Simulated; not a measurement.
Program: an electronic-structure code.

Input:

```yaml
crystal:
  periodic: [false, false, false]
  atoms:
    - { symbol: O, position_ang: [-0.02228, 1.106589, 2.07449] }
    - { symbol: Si, position_ang: [0.945184, 0.637952, 0.832662] }
    - { symbol: O, position_ang: [1.063403, -0.90337, 0.399595] }
    - { symbol: Sn, position_ang: [0.016706, -0.136342, -1.40591] }
    - { symbol: O, position_ang: [-1.699723, -1.147354, -1.484983] }
    - { symbol: H, position_ang: [-0.757084, 0.525834, 2.30122] }
    - { symbol: H, position_ang: [2.087382, 1.578522, 0.871684] }
    - { symbol: H, position_ang: [0.837509, -0.944197, -2.682264] }
    - { symbol: H, position_ang: [-2.382397, -0.763933, -0.923494] }
basis:
  gaussian: { orbitals: def2-SVP }
hamiltonian:
  xc: pbe0
neb:
  order_check: false
  images: 5
  f_tol: 0.05
  max_iterations: 8
  initial_path: idpp
  final_atoms:
    - { symbol: O, position_ang: [0.02598542, 1.14525571, 2.08608499] }
    - { symbol: Si, position_ang: [1.01343737, 0.62816473, 0.88485845] }
    - { symbol: O, position_ang: [1.02068383, -0.89269838, 0.38447284] }
    - { symbol: Sn, position_ang: [-0.02582538, 0.02232739, -1.36481416] }
    - { symbol: O, position_ang: [-1.8954402, -0.62063317, -1.08378225] }
    - { symbol: H, position_ang: [-0.80949678, 0.67275037, 2.18435306] }
    - { symbol: H, position_ang: [2.22357876, 1.47205422, 0.9750509] }
    - { symbol: H, position_ang: [0.57479469, -0.96268791, -2.6566491] }
    - { symbol: H, position_ang: [-2.03901772, -1.51083196, -1.42657473] }
  spring: -5.0
```

Launched with:

```bash
$ dft run input.yaml --threads 2 --pin off --max-ram 3072MiB --backend cpu --events-out ev --progress --plain --runs-dir out
```

Problem. What happens when this is run?

Solution. The program refused the input.

```
Error: invalid value for `neb.spring`: must be finite and > 0; got -5 eV/Å²
```

Timing: the PBE0/def2-SVP path search behind this (9 atoms in its input) lasted 0.03 s of wall time on 2 threads of Arm Neoverse V1. The host was shared with other jobs. The program was a development build.
